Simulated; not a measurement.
Reaction (redistribution): `[GeH3][GeH3]` + `C=[CH][GaH][Cl]` → `C=[CH][GaH][GeH3]` + `[Cl][GeH3]`

Isolated molecules relaxed with PBE0-D4/def2-TZVP; ΔE leaves out vibrations. CBS: MP2 limit from def2 TZ/QZ plus the TZ coupled-cluster correction, frozen cores. Functionals use def2-TZVPP. HSE06 is defined as in plane-wave codes. For Ga, Ge outer-core shells are correlated without core-valence functions, which leaves a few kJ/mol of doubt a bond. Scalar relativity is left out up to krypton. One conformer a species, not always the lowest.

```json
{"level": "PBE-D4", "ΔE (kJ/mol)": "54.9", "difference from CCSD(T)/CBS": "-2.0"}
{"level": "HSE06-D4", "ΔE (kJ/mol)": "56.2", "difference from CCSD(T)/CBS": "-0.7"}
{"level": "CAM-B3LYP-D4", "ΔE (kJ/mol)": "57.4", "difference from CCSD(T)/CBS": "0.5"}
{"level": "BLYP", "ΔE (kJ/mol)": "56.7", "difference from CCSD(T)/CBS": "-0.2"}
{"level": "PBE0", "ΔE (kJ/mol)": "57.3", "difference from CCSD(T)/CBS": "0.4"}
{"level": "r2SCANh", "ΔE (kJ/mol)": "59.8", "difference from CCSD(T)/CBS": "2.9"}
{"level": "HF/def2-SVP", "ΔE (kJ/mol)": "65.6", "difference from CCSD(T)/CBS": "8.7"}
{"level": "MP2/def2-TZVPP", "ΔE (kJ/mol)": "57.4", "difference from CCSD(T)/CBS": "0.5"}
{"level": "CCSD/def2-TZVPP", "ΔE (kJ/mol)": "57.2", "difference from CCSD(T)/CBS": "0.3"}
{"level": "CCSD(T)/def2-TZVPP", "ΔE (kJ/mol)": "56.7", "difference from CCSD(T)/CBS": "-0.2"}
{"level": "CCSD(T)/CBS", "ΔE (kJ/mol)": "56.9", "difference from CCSD(T)/CBS": "0"}
```

(1) What do rigid-rotor, harmonic-oscillator terms from PBE0-D4/def2-TZVP frequencies (298.15 K, 1 bar) make of the CCSD(T)/CBS value? (Estimate.)

Largest T1 diagnostic among the species: 0.013.

## Answers

(1) The calculation gave: ΔZPE = -0.1 kJ/mol, ΔH = +57.0 kJ/mol, ΔS = 9 J/(mol·K), ΔG = +54.3 kJ/mol. Modes under 50 cm⁻¹ make the entropy rough.

Leaving LDA and LC-ωPBE aside and taking each functional with its dispersion term where it has one, the values, not all of them listed here, spread over 6.1 kJ/mol, from revPBE-D4 to r2SCAN0-D4. At CCSD(T), def2-SVP lies +7.3 kJ/mol from the extrapolated value and def2-TZVPP −0.2 kJ/mol.

CCSD(T)/CBS has its own doubt, a few kJ/mol and more with outer-core shells, so smaller differences from it don't rank the levels.

Wall-clock times of runs on species here (5 to 11 atoms): revPBE-D4/def2-TZVPP single point (4 runs), 0.75 to 3.1 s each; LC-wPBE/def2-TZVPP single point (3 runs), 2.2 to 4.4 s each; CAM-B3LYP-D4/def2-TZVPP single point (4 runs), 1.4 to 5.5 s each; r2SCAN0-D4/def2-TZVPP single point (4 runs), 1.8 to 8 s each; CCSD(T)/def2-SVP single point (4 runs), 0.7 to 9.5 s each; PBE0-D4/def2-TZVP vibrational analysis (4 runs), 14 s to 4.6 min each. They ran on 2 to 4 threads of Intel Xeon 6975P-C (where recorded). Some hosts were shared with other jobs. The program was a development build.
